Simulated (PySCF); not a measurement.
Bonds: Ga1-C2 2.107 Å, Ga1-Cl8 2.159 Å, Ga1-Cl9 2.159 Å, Ga1-Cl10 2.159 Å, C2-N3 1.156 Å, N3-C4 1.408 Å. C4 carries H5, H6, H7.

Geometry: PBE0-D3(BJ)/def2-SVP; GIAO shifts from PySCF 2.14.0 with density-fitted response routines, gas phase, non-relativistic, averaged over equivalent atoms.

At PBE0/pcSseg-1 (pcSseg-2 on Ga) (201 basis functions, 2.1 min wall time (96 s CPU) on 1 thread of an Intel Xeon, shared host):
```csv
atoms,δ (ppm)
Ga1,315.8
C2,141.0
C4,26.3
N3,177.1
H5/H6/H7,3.41
Cl8/Cl9/Cl10,18.3
```

Scale: 71Ga (σref 1817.03) against [Ga(H2O)6]3+; 13C (σref 184.41), 1H (σref 31.27) against TMS; 15N (σref 265.67) against NH3; 35Cl (σref 943.27) against HCl (reference shieldings calculated alike).

Question: What do these become at B3LYP/pcSseg-1 (pcSseg-2 on Ga)?

Answer: 
| atoms | δ at B3LYP/pcSseg-1 (pcSseg-2 on Ga) | change |
| --- | --- | --- |
| Ga1 | 323.7 | +7.9 |
| C2 | 140.0 | -1.0 |
| C4 | 26.1 | -0.2 |
| N3 | 178.5 | +1.4 |
| H5/H6/H7 | 3.41 | +0.00 |
| Cl8/Cl9/Cl10 | 28.6 | +10.3 |

Referencing at the same level of theory: 71Ga (σref 1798.95) against [Ga(H2O)6]3+; 13C (σref 179.24), 1H (σref 31.38) vs TMS; 15N (σref 263.54) against NH3; HCl for 35Cl (σref 930.46).

The largest change is at Cl8/Cl9/Cl10 (chlorine bonded to Ga). Cost: 201 basis functions, 110 s wall time (73 s CPU) on 1 thread of an Intel Xeon, shared host.

Relativistic effects, spin–orbit coupling among them, are left out; they matter for Ga and for the light atoms bonded to it. Experimental scales use liquid or dissolved standards, which lie at an offset from isolated NH3 (liquid NH3: subtract about 20 ppm). Unscaled 15N shifts of sp2 nitrogen come out 20 to 40 ppm too high even then.
